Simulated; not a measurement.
Input and output for C₃H₇BO, SMILES `BC(C)C=O`.

```yaml
crystal:
  periodic: [false, false, false]
  atoms:
    - {symbol: B, position_ang: [-0.616601, 0.406727, 1.052452]}
    - {symbol: C, position_ang: [0.430830, 0.461468, -0.100851]}
    - {symbol: C, position_ang: [0.427162, -1.031374, 0.261161]}
    - {symbol: C, position_ang: [-0.077729, 0.759044, -1.456669]}
    - {symbol: O, position_ang: [-0.694574, -0.007578, -2.150489]}
    - {symbol: H, position_ang: [-0.251340, 0.588500, 2.174480]}
    - {symbol: H, position_ang: [-1.768170, 0.248704, 0.782922]}
    - {symbol: H, position_ang: [1.360666, 0.975276, 0.128559]}
    - {symbol: H, position_ang: [1.379795, -1.361763, 0.665020]}
    - {symbol: H, position_ang: [-0.322698, -1.269107, 1.074537]}
    - {symbol: H, position_ang: [0.077889, -1.615975, -0.588579]}
    - {symbol: H, position_ang: [0.131769, 1.790982, -1.808442]}
basis:
  gaussian: {orbitals: pcseg-2, final_grid: {core_spheres: 20, valence_spheres: 16, degree: 47}}
hamiltonian: {xc: {name: SVWN5}}
output: {forces: true}
```

```sh
$ dft run in.yaml --threads 4 --pin off --events-out ev --progress --plain --max-ram 10444MiB
```

Output, abridged:

```
Functional definition: SVWN5
1176 factors; their error is unknown
mean field evaluation 1: about -5882.8679 eV, gradient 7.9e1 eV
mean field evaluation 2: about -5853.0605 eV, gradient 1.3e2 eV
mean field evaluation 4: about -5896.2824 eV, gradient 2.3e1 eV
mean field evaluation 8: about -5897.2671 eV, gradient 2.3e-1 eV
mean field evaluation 16: about -5897.1939 eV, gradient 1.2e-2 eV
mean field -5897.19392113 eV, -216.7178793398 hartree, gradient 1.4e-5 eV, S^2 0.000000; 0 other end points of the search recorded, 0 dependent functions left out
reference -5897.19397049 eV, -216.7178811538 hartree; 19, 19 occupied and 229, 229 virtual orbitals, 1176 factors
Total energy: -5897.19397049 eV, -216.7178811538 hartree
Atom 0 at    -0.616601     0.406727     1.052452 Å, force     0.343053    -0.298543    -0.282606 eV/Å
Atom 1 at     0.430830     0.461468    -0.100851 Å, force    -0.308248    -0.322520    -0.252463 eV/Å
Atom 2 at     0.427162    -1.031374     0.261161 Å, force    -0.127085     0.785148     0.044682 eV/Å
Atom 3 at    -0.077729     0.759044    -1.456669 Å, force     0.201450    -0.113820     0.594493 eV/Å
Atom 4 at    -0.694574    -0.007578    -2.150489 Å, force    -0.197020    -0.344725    -0.169723 eV/Å
Atom 5 at    -0.251340     0.588500     2.174480 Å, force     0.082845     0.029019     0.161779 eV/Å
Atom 6 at    -1.768170     0.248704     0.782922 Å, force    -0.176581    -0.046240    -0.090867 eV/Å
Atom 7 at     1.360666     0.975276     0.128559 Å, force     0.260503     0.180089     0.079921 eV/Å
Atom 8 at     1.379795    -1.361763     0.665020 Å, force     0.270597    -0.056795     0.142139 eV/Å
Atom 9 at    -0.322698    -1.269107     1.074537 Å, force    -0.231550    -0.038184     0.215926 eV/Å
Atom 10 at     0.077889    -1.615975    -0.588579 Å, force    -0.194600    -0.123119    -0.345696 eV/Å
Atom 11 at     0.131769     1.790982    -1.808442 Å, force     0.076636     0.349689    -0.097586 eV/Å
Dipole moment:     0.456351    -0.035594     0.355817 e Å
```

Hardware: 4 threads of an Arm Neoverse V1 on a shared host. Wall time 2.3 s, peak host memory 0.47 GiB.
